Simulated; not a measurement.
The rutherfordium ion Rf2+, configuration [Rn] 5f14 7s2. Method: Dirac Kohn-Sham, PBEsol, spin-unpolarised, spherical densities, point nucleus; computed with a radial shooting solver on a logarithmic mesh with Libxc functionals.

Normalised radial functions P(r) = r R(r) (large component), r in bohr:

```
   r/bohr * 5f5/2 (the largest magnitude, 1.14, reaches the edge; | marks zero)
 0.001954                             *
 0.002293                             *
  0.00267                             *
 0.003133                             *
 0.003647                             *
  0.00428                             *
 0.004983                             *
 0.005847                             *
 0.006807                             *
 0.007988                             *
   0.0093                             *
  0.01091                             *
   0.0127                             *
  0.01491                             *
  0.01736                             *
  0.02037                             *
  0.02371                             *
  0.02783                             *
  0.03239                             *
  0.03801                             |*
  0.04426                             |*
  0.05193                             | *
  0.06046                             |  *
  0.07095                             |   *
   0.0826                             |    *
  0.09693                             |      *
   0.1128                             |        *
   0.1324                             |           *
   0.1542                             |             *
   0.1809                             |              *
   0.2106                             |             *
   0.2471                             |           *
   0.2877                             |      *
   0.3376                             *
   0.3931                      *      |
   0.4613              *              |
    0.537        *                    |
   0.6302   *                         |
   0.7336  *                          |
   0.8609   *                         |
    1.002      *                      |
    1.176          *                  |
    1.369               *             |
    1.607                   *         |
    1.871                      *      |
    2.195                         *   |
    2.555                          *  |
    2.999                            *|
    3.491                            *|
    4.097                             *
    4.769                             *
    5.597                             *
    6.516                             *
    7.646                             *
    8.901                             *
```

5f5/2: eigenvalue -37.502 eV, 1 radial node at r = 0.341 bohr, <r> = 0.925 bohr, 90 % of the charge inside 1.45 bohr.

The calculation behind this took 3.6 s of wall time on one thread (processor not recorded).
